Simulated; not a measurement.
F3Si (SMILES F[Si](F)F), doublet, at a GFN2-xTB geometry.

The program was given this input:
Input:
```yaml
crystal:
  periodic: [false, false, false]
  atoms:
    - {symbol: F, position_ang: [1.45897544, 0.00611585, -0.16670084]}
    - {symbol: Si, position_ang: [-0.01625899, -0.01100853, 0.42782874]}
    - {symbol: F, position_ang: [-0.71842192, 1.26220476, -0.21712895]}
    - {symbol: F, position_ang: [-0.71526175, -1.25119624, -0.28168158]}
basis:
  gaussian:
    orbitals: aug-cc-pVDZ
hamiltonian:
  xc: pbe0
magnetization: {spin_polarized: true, initial_magnetization: 1}
correlation: {method: ccsd}
```

Predict the coupled-cluster correlation energy (without the perturbative part) from CCSD on PBE0/aug-cc-pVDZ.

-0.7134 Eh

What number of basis functions does CCSD on PBE0/aug-cc-pVDZ give?

96

What total energy does CCSD on PBE0/aug-cc-pVDZ give?

-588.116503 Ha

Predict the SCF-reference <S^2> from CCSD on PBE0/aug-cc-pVDZ.

0.751

Give the T1 diagnostic at the level CCSD on PBE0/aug-cc-pVDZ.

0.011
